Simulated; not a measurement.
Reactions of C2H3ClGe (`C#[C][GeH2][Cl]`).

Program: an electronic-structure code. Geometries: PBE0-D4/def2-TZVP. ΔE: electronic, gas phase. CCSD(T)/CBS is the MP2 limit (def2-TZVPP, def2-QZVPP) plus CCSD(T) − MP2 in def2-TZVPP, frozen cores. This one scheme is used for every species. DFT in def2-TZVPP. For Br, Ge, Se outer-core shells are correlated without core-valence functions, which leaves a few kJ/mol of doubt a bond. Scalar relativity is left out up to krypton. Each species was taken in one conformer, which may not be the lowest.

| reaction | CCSD(T)/CBS(def2) (kJ/mol) |
| --- | --- |
| `C#[C][GeH2][Cl]` + SiH₄ → `C#[C][GeH2][SiH3]` + HCl | 51 |
| `C#[C][GeH2][Cl]` + `O[SiH2]F` → `F[SiH2][O][GeH2][Cl]` + acetylene | -32 |
| `C#[C][GeH2][Cl]` + HCl → `[Cl][GeH2][Cl]` + acetylene | ? |
| `C#[C][GeH2][Cl]` + `C#C[SiH2]C#C` → `C#C[SiH](C#C)C#C` + `[Cl][GeH3]` | -19 |
| `C#[C][GeH2][Cl]` + HBr → `[Cl][GeH2][Br]` + acetylene | -62 |
| `C#[C][GeH2][Cl]` + `CN[SiH2]Cl` → `C[N]([SiH2]Cl)[GeH2][Cl]` + acetylene | ? |
| `C#[C][GeH2][Cl]` + `FB[SeH]` → `C#C[Se]BF` + `[Cl][GeH3]` | 62 |

**Question.** Fill in the missing values. (An estimate is asked.)

**Answer.** The program gave: `C#[C][GeH2][Cl]` + HCl → `[Cl][GeH2][Cl]` + acetylene: -53.6 kJ/mol; `C#[C][GeH2][Cl]` + `CN[SiH2]Cl` → `C[N]([SiH2]Cl)[GeH2][Cl]` + acetylene: -8.6 kJ/mol.

Largest T1 diagnostic: 0.014, for `C#C[SiH](C#C)C#C`.

Wall times of runs on species here (2 to 13 atoms): PBE0-D4/def2-TZVPP single point (17 runs), 0.2 to 6 s each on 2 to 4 threads, plus one NVIDIA H100 GPU for one of the runs; PBE0-D4/def2-TZVP vibrational analysis (15 runs), 1.5 s to 4.6 min each on 2 to 4 threads. They ran on various AMD EPYC, Arm Neoverse and Intel Xeon processors (where recorded). Some hosts and some GPUs were shared, so the times are rough. The program was a development build.
